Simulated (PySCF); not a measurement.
Pu⁵²⁺: ionisation energy

Pu⁵²⁺ [Kr] 4d6 [4d3/2^4 4d5/2^2, M_J = 4] → Pu⁵³⁺ [Kr] 4d5 [4d3/2^4 4d5/2^1, M_J = 5/2], as a difference of total energies. Calculation: PySCF 2.14, in an uncontracted even-tempered set (16 s from 8 bohr⁻², ratio 2.8; 14 p from 10 bohr⁻², ratio 2.8; 9 d from 10 bohr⁻², ratio 2.8; 3 f from 42 bohr⁻², ratio 3); the two-component X2C-1e Hamiltonian. Correlated levels: [Ar] 3d10 frozen; the 90 highest virtual spinors dropped. "Screened" scales the spin-orbit matrix elements by Boettger's factors to mimic the two-electron term; Breit and QED terms are absent.

```
                    method  ionisation energy (eV)
           GHF (spin-free)                  3088.5
          GMP2 (spin-free)                  3088.9
 GHF (screened spin-orbit)                  3071.4
GMP2 (screened spin-orbit)                  3071.0
```

Breit and QED terms and the two-electron picture change are absent.

The spin-free rows relax to the high-spin LS determinant and lack the spin-orbit shift.

The labels give the starting determinants; with spin-orbit coupling the two ends relaxed to ⟨J²⟩ = 20.00, ⟨L²⟩ = 13.76, ⟨S²⟩ = 2.89 and ⟨J²⟩ = 8.75, ⟨L²⟩ = 7.17, ⟨S²⟩ = 2.79.

For comparison: 3072 ± 4 eV (theoretical estimate listed by NIST; NIST Atomic Spectra Database, ionization energies).
